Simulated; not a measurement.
A short molecular-dynamics run on (LiMe)3 ring (C3H9Li3).

```yaml
crystal:
  periodic: [false, false, false]
  atoms:
    - {symbol: Li, position_ang: [-0.312295, -0.046680, 1.495321]}
    - {symbol: C, position_ang: [-0.994606, 1.849398, 1.063702]}
    - {symbol: Li, position_ang: [-0.342429, 1.237244, -0.802783]}
    - {symbol: C, position_ang: [0.444162, 0.069945, -2.301296]}
    - {symbol: Li, position_ang: [0.646543, -1.195985, -0.672921]}
    - {symbol: C, position_ang: [0.544658, -1.920450, 1.240008]}
    - {symbol: H, position_ang: [-0.607382, 2.046961, 2.097485]}
    - {symbol: H, position_ang: [-0.823053, 2.843864, 0.575939]}
    - {symbol: H, position_ang: [-2.105174, 1.811216, 1.193026]}
    - {symbol: H, position_ang: [-0.403579, 0.491533, -2.902334]}
    - {symbol: H, position_ang: [0.610918, -0.911389, -2.816007]}
    - {symbol: H, position_ang: [1.331483, 0.674964, -2.615470]}
    - {symbol: H, position_ang: [-0.044941, -2.833306, 0.969823]}
    - {symbol: H, position_ang: [1.614550, -2.233126, 1.120945]}
    - {symbol: H, position_ang: [0.441155, -1.884199, 2.354570]}
basis:
  gaussian: {orbitals: def2-SVP}
hamiltonian: {xc: {name: BLYP}}
md: {timestep: 0.5 fs, n_steps: 15, ensemble: nvt_langevin, temperature: 500, initial_velocities: maxwell_boltzmann, friction: 0.01, seed: 325}
scf: {omitted_lower_state_checks: [starts]}
```

```sh
$ dft run in.yaml --threads 4 --pin off --events-out ev --progress --plain --max-ram 3916MiB
```

```csv
step,time (fs),potential energy (eV),kinetic (eV),T (K)
0,0.0,-3867.0606,0.9048,467
1,0.5,-3867.0407,0.8822,455
2,1.0,-3866.9891,0.8237,425
3,1.5,-3866.9209,0.7690,397
4,2.0,-3866.8462,0.6737,347
5,2.5,-3866.7788,0.6305,325
6,3.0,-3866.7287,0.5696,294
7,3.5,-3866.7037,0.5294,273
8,4.0,-3866.7059,0.5106,263
9,4.5,-3866.7268,0.5447,281
10,5.0,-3866.7538,0.5689,293
11,5.5,-3866.7775,0.6289,324
12,6.0,-3866.7872,0.6029,311
13,6.5,-3866.7733,0.5890,304
14,7.0,-3866.7325,0.5747,296
15,7.5,-3866.6695,0.5052,261
```

Velocities are drawn at the set temperature; a run this short doesn't reach equilibrium. Under Langevin dynamics the printed temperature counts 3N degrees of freedom, so it starts below the set value.

Frames (Å, forces in eV/Å):

```xyz
15
time=0.0 fs
Li   -0.312   -0.047    1.495    0.001    0.005    0.014
C    -0.995    1.849    1.064   -0.016    0.018    0.008
Li   -0.342    1.237   -0.803    0.000    0.009   -0.007
C     0.444    0.070   -2.301    0.009    0.002   -0.026
Li    0.647   -1.196   -0.673    0.005   -0.011   -0.003
C     0.545   -1.920    1.240    0.002   -0.023    0.019
H    -0.607    2.047    2.097   -0.001    0.000    0.020
H    -0.823    2.844    0.576   -0.007    0.020   -0.012
H    -2.105    1.811    1.193   -0.011    0.017    0.012
H    -0.404    0.492   -2.902   -0.008    0.013   -0.013
H     0.611   -0.911   -2.816    0.011   -0.013   -0.011
H     1.331    0.675   -2.615    0.004    0.005   -0.018
H    -0.045   -2.833    0.970    0.004   -0.022    0.003
H     1.615   -2.233    1.121    0.013   -0.015   -0.005
H     0.441   -1.884    2.355   -0.005   -0.004    0.018
15
time=0.5 fs
Li   -0.308   -0.052    1.500   -0.035    0.071   -0.004
C    -0.991    1.851    1.062   -0.665   -0.095    0.264
Li   -0.340    1.235   -0.807   -0.019    0.036    0.033
C     0.447    0.075   -2.302   -0.190   -0.444    0.083
Li    0.643   -1.195   -0.678    0.000   -0.024    0.029
C     0.541   -1.919    1.240   -0.113   -0.357    0.105
H    -0.597    2.036    2.103   -0.120   -0.029   -0.144
H    -0.833    2.851    0.593    0.045    0.126   -0.072
H    -2.130    1.812    1.192    0.730    0.009   -0.012
H    -0.411    0.480   -2.895   -0.015    0.038   -0.082
H     0.621   -0.922   -2.802   -0.021    0.204    0.051
H     1.324    0.676   -2.607    0.254    0.191   -0.159
H    -0.056   -2.845    0.973    0.224    0.268    0.045
H     1.617   -2.230    1.124   -0.132   -0.006    0.033
H     0.425   -1.890    2.361    0.057    0.013   -0.170
15
time=1.0 fs
Li   -0.303   -0.057    1.504   -0.071    0.136   -0.021
C    -0.988    1.852    1.061   -1.161   -0.191    0.438
Li   -0.338    1.233   -0.811   -0.038    0.064    0.074
C     0.450    0.079   -2.303   -0.374   -0.874    0.195
Li    0.639   -1.195   -0.683   -0.006   -0.037    0.062
C     0.536   -1.918    1.240   -0.227   -0.645    0.175
H    -0.587    2.024    2.108   -0.211   -0.038   -0.260
H    -0.844    2.858    0.608    0.090    0.205   -0.110
H    -2.152    1.814    1.191    1.297   -0.004   -0.027
H    -0.417    0.469   -2.888   -0.021    0.066   -0.149
H     0.631   -0.932   -2.789   -0.051    0.407    0.099
H     1.319    0.679   -2.598    0.485    0.369   -0.293
H    -0.066   -2.855    0.976    0.420    0.517    0.073
H     1.618   -2.225    1.127   -0.251   -0.010    0.066
H     0.408   -1.895    2.366    0.119    0.035   -0.323
15
time=1.5 fs
Li   -0.298   -0.061    1.508   -0.106    0.198   -0.038
C    -0.985    1.853    1.060   -1.514   -0.268    0.538
Li   -0.336    1.230   -0.815   -0.058    0.091    0.116
C     0.452    0.084   -2.304   -0.521   -1.282    0.309
Li    0.636   -1.194   -0.688   -0.011   -0.048    0.094
C     0.532   -1.917    1.241   -0.361   -0.883    0.237
H    -0.578    2.011    2.110   -0.278   -0.030   -0.332
H    -0.854    2.865    0.622    0.133    0.262   -0.129
H    -2.169    1.816    1.191    1.696   -0.026   -0.029
H    -0.423    0.458   -2.881   -0.038    0.097   -0.222
H     0.640   -0.941   -2.774   -0.077    0.608    0.137
H     1.315    0.682   -2.590    0.688    0.525   -0.415
H    -0.077   -2.864    0.979    0.589    0.727    0.088
H     1.617   -2.219    1.130   -0.319   -0.028    0.092
H     0.392   -1.900    2.371    0.177    0.058   -0.447
15
time=2.0 fs
Li   -0.293   -0.066    1.513   -0.140    0.259   -0.054
C    -0.983    1.854    1.059   -1.750   -0.336    0.599
Li   -0.335    1.228   -0.819   -0.076    0.118    0.156
C     0.455    0.089   -2.305   -0.631   -1.636    0.431
Li    0.633   -1.194   -0.693   -0.017   -0.059    0.125
C     0.528   -1.915    1.240   -0.499   -1.105    0.295
H    -0.569    1.996    2.112   -0.337   -0.013   -0.389
H    -0.863    2.871    0.635    0.180    0.312   -0.140
H    -2.183    1.818    1.190    1.966   -0.058   -0.016
H    -0.428    0.448   -2.874   -0.067    0.125   -0.298
H     0.650   -0.950   -2.760   -0.102    0.780    0.153
H     1.311    0.687   -2.581    0.864    0.659   -0.518
H    -0.088   -2.873    0.983    0.741    0.919    0.099
H     1.615   -2.215    1.134   -0.359   -0.049    0.110
H     0.376   -1.904    2.374    0.228    0.082   -0.553
15
time=2.5 fs
Li   -0.289   -0.072    1.517   -0.173    0.319   -0.068
C    -0.980    1.854    1.059   -1.877   -0.340    0.624
Li   -0.333    1.226   -0.822   -0.094    0.146    0.194
C     0.457    0.093   -2.306   -0.660   -1.905    0.537
Li    0.630   -1.193   -0.698   -0.021   -0.069    0.155
C     0.524   -1.914    1.240   -0.611   -1.286    0.348
H    -0.560    1.980    2.114   -0.393    0.008   -0.446
H    -0.872    2.879    0.649    0.224    0.305   -0.127
H    -2.190    1.822    1.188    2.123   -0.097    0.008
H    -0.433    0.439   -2.867   -0.103    0.150   -0.373
H     0.660   -0.957   -2.745   -0.125    0.928    0.151
H     1.308    0.693   -2.574    0.962    0.737   -0.590
H    -0.097   -2.881    0.985    0.857    1.067    0.100
H     1.612   -2.210    1.137   -0.378   -0.070    0.120
H     0.363   -1.909    2.376    0.269    0.108   -0.634
15
time=3.0 fs
Li   -0.284   -0.077    1.521   -0.203    0.378   -0.082
C    -0.979    1.855    1.059   -1.923   -0.299    0.599
Li   -0.331    1.224   -0.826   -0.109    0.174    0.233
C     0.458    0.096   -2.307   -0.602   -2.074    0.600
Li    0.627   -1.192   -0.703   -0.024   -0.078    0.187
C     0.519   -1.913    1.239   -0.658   -1.401    0.384
H    -0.552    1.964    2.116   -0.443    0.031   -0.483
H    -0.880    2.887    0.662    0.266    0.253   -0.099
H    -2.194    1.825    1.185    2.192   -0.138    0.046
H    -0.438    0.429   -2.861   -0.117    0.168   -0.433
H     0.670   -0.964   -2.731   -0.144    1.061    0.141
H     1.308    0.701   -2.568    0.948    0.735   -0.625
H    -0.104   -2.885    0.987    0.928    1.146    0.090
H     1.610   -2.207    1.142   -0.406   -0.087    0.123
H     0.351   -1.913    2.377    0.295    0.132   -0.681
15
time=3.5 fs
Li   -0.279   -0.082    1.524   -0.228    0.435   -0.095
C    -0.977    1.855    1.059   -1.903   -0.225    0.520
Li   -0.329    1.222   -0.829   -0.120    0.202    0.267
C     0.460    0.099   -2.307   -0.510   -2.091    0.627
Li    0.625   -1.191   -0.708   -0.024   -0.088    0.222
C     0.514   -1.913    1.239   -0.629   -1.463    0.400
H    -0.545    1.949    2.116   -0.473    0.057   -0.484
H    -0.886    2.897    0.675    0.303    0.165   -0.061
H    -2.192    1.827    1.180    2.176   -0.178    0.092
H    -0.444    0.420   -2.856   -0.087    0.171   -0.461
H     0.679   -0.968   -2.716   -0.150    1.127    0.102
H     1.310    0.710   -2.564    0.838    0.667   -0.627
H    -0.109   -2.887    0.990    0.961    1.160    0.067
H     1.608   -2.203    1.148   -0.459   -0.096    0.115
H     0.340   -1.917    2.376    0.305    0.157   -0.684
15
time=4.0 fs
Li   -0.275   -0.087    1.527   -0.250    0.486   -0.105
C    -0.976    1.856    1.059   -1.810   -0.127    0.406
Li   -0.328    1.221   -0.832   -0.127    0.227    0.292
C     0.462    0.101   -2.308   -0.365   -1.961    0.631
Li    0.622   -1.190   -0.713   -0.024   -0.098    0.259
C     0.510   -1.913    1.238   -0.549   -1.462    0.388
H    -0.540    1.933    2.115   -0.481    0.082   -0.448
H    -0.891    2.906    0.689    0.337    0.058   -0.025
H    -2.184    1.830    1.175    2.063   -0.218    0.138
H    -0.450    0.411   -2.851   -0.025    0.166   -0.469
H     0.688   -0.969   -2.701   -0.145    1.125    0.037
H     1.315    0.721   -2.560    0.630    0.532   -0.596
H    -0.112   -2.886    0.993    0.951    1.111    0.030
H     1.607   -2.200    1.155   -0.508   -0.102    0.103
H     0.332   -1.920    2.374    0.303    0.181   -0.641
15
time=4.5 fs
Li   -0.270   -0.091    1.530   -0.269    0.535   -0.115
C    -0.976    1.856    1.059   -1.654   -0.012    0.243
Li   -0.326    1.220   -0.835   -0.131    0.250    0.314
C     0.464    0.103   -2.309   -0.206   -1.732    0.605
Li    0.620   -1.189   -0.717   -0.024   -0.104    0.298
C     0.505   -1.914    1.238   -0.446   -1.390    0.351
H    -0.536    1.918    2.111   -0.462    0.105   -0.360
H    -0.895    2.916    0.703    0.369   -0.059    0.007
H    -2.172    1.832    1.171    1.859   -0.260    0.186
H    -0.457    0.403   -2.848    0.077    0.145   -0.451
H     0.698   -0.968   -2.685   -0.138    1.083   -0.042
H     1.321    0.733   -2.559    0.364    0.353   -0.545
H    -0.112   -2.882    0.995    0.894    1.000   -0.016
H     1.604   -2.195    1.159   -0.525   -0.113    0.089
H     0.325   -1.922    2.371    0.290    0.200   -0.563
15
time=5.0 fs
Li   -0.266   -0.095    1.533   -0.285    0.581   -0.126
C    -0.975    1.856    1.060   -1.412    0.136    0.053
Li   -0.325    1.220   -0.837   -0.132    0.270    0.331
C     0.466    0.105   -2.309   -0.104   -1.418    0.551
Li    0.617   -1.189   -0.722   -0.025   -0.106    0.336
C     0.499   -1.914    1.238   -0.346   -1.268    0.304
H    -0.535    1.903    2.107   -0.423    0.125   -0.248
H    -0.897    2.926    0.717    0.396   -0.204    0.043
H    -2.155    1.832    1.166    1.554   -0.300    0.234
H    -0.466    0.396   -2.847    0.243    0.106   -0.394
H     0.707   -0.965   -2.669   -0.118    0.991   -0.136
H     1.329    0.746   -2.559    0.078    0.156   -0.488
H    -0.111   -2.876    0.996    0.811    0.849   -0.063
H     1.600   -2.189    1.163   -0.504   -0.133    0.072
H     0.320   -1.923    2.367    0.269    0.214   -0.469
15
time=5.5 fs
Li   -0.261   -0.099    1.536   -0.299    0.624   -0.136
C    -0.975    1.856    1.060   -1.056    0.279   -0.151
Li   -0.323    1.219   -0.839   -0.132    0.291    0.346
C     0.469    0.106   -2.310   -0.006   -1.024    0.500
Li    0.614   -1.188   -0.726   -0.026   -0.107    0.372
C     0.494   -1.915    1.237   -0.258   -1.089    0.260
H    -0.534    1.889    2.102   -0.368    0.142   -0.119
H    -0.899    2.936    0.730    0.421   -0.341    0.071
H    -2.134    1.832    1.162    1.116   -0.340    0.285
H    -0.475    0.388   -2.847    0.424    0.068   -0.328
H     0.717   -0.959   -2.653   -0.086    0.834   -0.247
H     1.338    0.759   -2.560   -0.232   -0.056   -0.421
H    -0.109   -2.869    0.995    0.698    0.653   -0.119
H     1.594   -2.183    1.166   -0.441   -0.161    0.054
H     0.314   -1.926    2.362    0.246    0.227   -0.366
15
time=6.0 fs
Li   -0.257   -0.102    1.539   -0.310    0.663   -0.147
C    -0.975    1.856    1.060   -0.578    0.404   -0.352
Li   -0.322    1.219   -0.841   -0.130    0.310    0.359
C     0.471    0.107   -2.311    0.086   -0.580    0.462
Li    0.612   -1.187   -0.729   -0.028   -0.108    0.409
C     0.489   -1.916    1.237   -0.183   -0.850    0.205
H    -0.536    1.874    2.098   -0.301    0.154    0.019
H    -0.900    2.945    0.744    0.441   -0.453    0.089
H    -2.111    1.832    1.159    0.547   -0.379    0.337
H    -0.482    0.380   -2.847    0.589    0.037   -0.270
H     0.727   -0.951   -2.638   -0.043    0.614   -0.368
H     1.348    0.771   -2.563   -0.532   -0.261   -0.350
H    -0.106   -2.860    0.995    0.549    0.404   -0.192
H     1.587   -2.178    1.169   -0.328   -0.195    0.035
H     0.310   -1.929    2.357    0.220    0.241   -0.235
15
time=6.5 fs
Li   -0.253   -0.106    1.542   -0.319    0.701   -0.156
C    -0.976    1.856    1.060   -0.003    0.514   -0.544
Li   -0.320    1.219   -0.844   -0.127    0.328    0.372
C     0.474    0.108   -2.311    0.111   -0.120    0.429
Li    0.610   -1.187   -0.733   -0.030   -0.110    0.445
C     0.485   -1.918    1.237   -0.121   -0.576    0.141
H    -0.539    1.861    2.093   -0.222    0.157    0.165
H    -0.899    2.952    0.759    0.453   -0.545    0.093
H    -2.087    1.830    1.156   -0.123   -0.414    0.383
H    -0.490    0.372   -2.846    0.753    0.007   -0.206
H     0.736   -0.941   -2.623    0.017    0.347   -0.493
H     1.356    0.782   -2.567   -0.781   -0.434   -0.286
H    -0.103   -2.851    0.994    0.378    0.127   -0.271
H     1.578   -2.172    1.170   -0.177   -0.234    0.018
H     0.305   -1.932    2.352    0.192    0.252   -0.091
15
time=7.0 fs
Li   -0.249   -0.109    1.545   -0.330    0.742   -0.161
C    -0.976    1.856    1.060    0.636    0.604   -0.742
Li   -0.318    1.218   -0.846   -0.129    0.352    0.387
C     0.477    0.109   -2.311    0.080    0.356    0.409
Li    0.607   -1.186   -0.736   -0.031   -0.112    0.480
C     0.480   -1.919    1.238   -0.061   -0.276    0.096
H    -0.543    1.848    2.087   -0.130    0.147    0.333
H    -0.897    2.959    0.775    0.453   -0.609    0.081
H    -2.064    1.827    1.154   -0.856   -0.445    0.426
H    -0.497    0.363   -2.847    0.900   -0.013   -0.142
H     0.744   -0.930   -2.609    0.103    0.021   -0.625
H     1.361    0.793   -2.572   -0.981   -0.581   -0.228
H    -0.098   -2.842    0.993    0.188   -0.174   -0.354
H     1.568   -2.167    1.170   -0.007   -0.271    0.003
H     0.301   -1.935    2.348    0.166    0.259    0.036
15
time=7.5 fs
Li   -0.244   -0.113    1.547   -0.340    0.781   -0.165
C    -0.976    1.856    1.059    1.278    0.655   -0.911
Li   -0.317    1.217   -0.849   -0.131    0.377    0.404
C     0.479    0.110   -2.311    0.039    0.836    0.413
Li    0.604   -1.185   -0.739   -0.031   -0.115    0.513
C     0.476   -1.920    1.238    0.019    0.041    0.045
H    -0.547    1.838    2.082   -0.043    0.128    0.493
H    -0.894    2.964    0.792    0.444   -0.628    0.054
H    -2.043    1.821    1.152   -1.581   -0.473    0.464
H    -0.502    0.353   -2.848    1.005   -0.017   -0.097
H     0.750   -0.917   -2.596    0.207   -0.345   -0.757
H     1.366    0.803   -2.577   -1.146   -0.706   -0.176
H    -0.093   -2.833    0.991   -0.016   -0.493   -0.442
H     1.560   -2.162    1.170    0.160   -0.303   -0.012
H     0.298   -1.938    2.344    0.136    0.263    0.173
```

It took 25 s on 4 threads of Arm Neoverse V1 on a shared host.
